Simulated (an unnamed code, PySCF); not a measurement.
Gas-phase reaction (SMILES): COC(=O)/C=C\F + 8 [H][H] (H2) → 4 C (CH4) + F (HF) + 2 O (H2O); energy of full hydrogenation.

Each molecule is optimised on its own at B3LYP-D3(BJ)/def2-TZVP (unnamed code), one conformer each, not searched for the lowest. Cores are frozen in the correlated levels unless marked. No spin-orbit coupling. Non-relativistic. CBS(X,Y): correlation extrapolated as X^-3; Hartree-Fock from the larger set. Thermal terms are rigid-rotor harmonic-oscillator values from B3LYP-D3(BJ) frequencies (unnamed code or PySCF) at 298.15 K and 1 atm. 1 Eh = 627.5095 kcal/mol.

```tsv
species	E, CCSD(T)/CBS(cc-pVTZ,cc-pVQZ) (unnamed code) (Eh)	E, wB97M-V/def2-TZVPD (unnamed code) (Eh)	H - E (Eh)
COC(=O)/C=C\F	-405.30445	-405.74082	0.09612
[H][H] (H2)	-1.17450	-1.16077	0.01336
C (CH4)	-40.45816	-40.49098	0.04840
F (HF)	-100.39146	-100.46200	0.01259
O (H2O)	-76.37426	-76.43347	0.02495
```

### Question
Work out ΔE and ΔH at 298.15 K at the first level, then ΔH at the second.

### Answer

1. ΔE = [4×(-40.45816) + (-100.39146) + 2×(-76.37426)] - [(-405.30445) + 8×(-1.17450)] = -0.27217 Eh = -170.8 kcal/mol at CCSD(T)/CBS(cc-pVTZ,cc-pVQZ).
2. The terms H - E add up to 0.05309 Eh, so ΔH = (-0.27217 + (0.05309))×627.5095 = -137.5 kcal/mol.
3. At wB97M-V/def2-TZVPD the same steps give ΔE = -166.8 and ΔH = -133.5 kcal/mol, a shift of +4.0 from the first level.
4. These values are not checked against measurement here, since the tables used lack a sound gas-phase enthalpy of formation for at least one species.
